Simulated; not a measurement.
Total energies of Ga(H2O)F3 (GaOF3H2) from the program at PBE-D4/def2-TZVP, gas phase (1 Eh = 27.2114 eV = 2625.5 kJ/mol). The reference geometry is relaxed at PBE-D4/def2-SVP.

Cartesian coordinates in Å:
```
Ga 0.099 0.869 -0.078
O 0.123 -1.140 0.469
H 0.430 -1.563 -0.363
H -0.834 -1.351 0.532
F 1.064 1.784 1.068
F -1.668 0.931 0.036
F 0.786 0.471 -1.664
```

```
                 state   geometry  energy (Eh)
      charge 0 singlet  reference  -2300.48900
      charge 1 doublet  reference  -2300.03552
free Ga atom (doublet)          –  -1924.51515
 free O atom (triplet)          –    -75.00967
 free H atom (doublet)          –     -0.49962
 free F atom (doublet)          –    -99.66912
```

(1) Work out the vertical ionisation energy to the doublet.

(2) What is the binding energy per atom against free atoms?

(1) E(charge 1 doublet) − E(charge 0 singlet) = -2300.03552 − (-2300.48900) = 0.45348 Eh = 12.34 eV. For comparison, −ε of the highest occupied level is 8.77 eV at this level, 3.57 eV less.

(2) Atoms: 1 × (-1924.51515) + 1 × (-75.00967) + 2 × (-0.49962) + 3 × (-99.66912) = -2299.53142 Eh. Binding: -2299.53142 − (-2300.48900) = 0.95758 Eh = 26.06 eV, or 3.72 eV for each of 7 atoms (no zero-point energy, no counterpoise term).

At PBE-D4/def2-TZVP the gap within one spin of the charge 1 doublet nearly closes, so an electron or hole may be smeared out by delocalisation error.

Timing: of two timed runs behind this (PBE-D4/def2-TZVP single point; inputs of 7 atoms), the shorter took 1.8 s of wall time and the longer 8.5 s, on 2 threads of AMD EPYC 7R13. Launch command: `dft run in.yaml --threads 2 --pin off --events-out ev --progress --plain --max-ram 32768MiB --backend cpu`. The hosts were shared, so the times are rough. The program was a development build.
